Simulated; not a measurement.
B(Cl)3(OH2) (BCl3H2O), SMILES ClB(Cl)Cl.O (of its parts, which are bonded in the computed structure), neutral, multiplicity 1.

Geometry: ωB97X-D3(BJ)/def2-SVP. The structure was generated by enumeration; whether it is a known compound was not checked.

Two levels are set side by side: PBE/def2-SVPD and CAM-B3LYP/def2-SVPD. Energy differences of separate SCF runs at the same geometry; the states with an electron removed or added have multiplicity 2 and 2. Differences are taken from unrounded values.

```csv
quantity,PBE
vertical ionisation energy (eV),10.06
vertical singlet–triplet gap (eV),6.21
```

### Question
These are the PBE values. What does CAM-B3LYP give? (Estimate from the structure and the level; the computed values follow.)

### Answer

```tsv
quantity	CAM-B3LYP	PBE minus CAM-B3LYP
vertical ionisation energy (eV)	10.83	-0.77
vertical singlet–triplet gap (eV)	7.16	-0.95
```
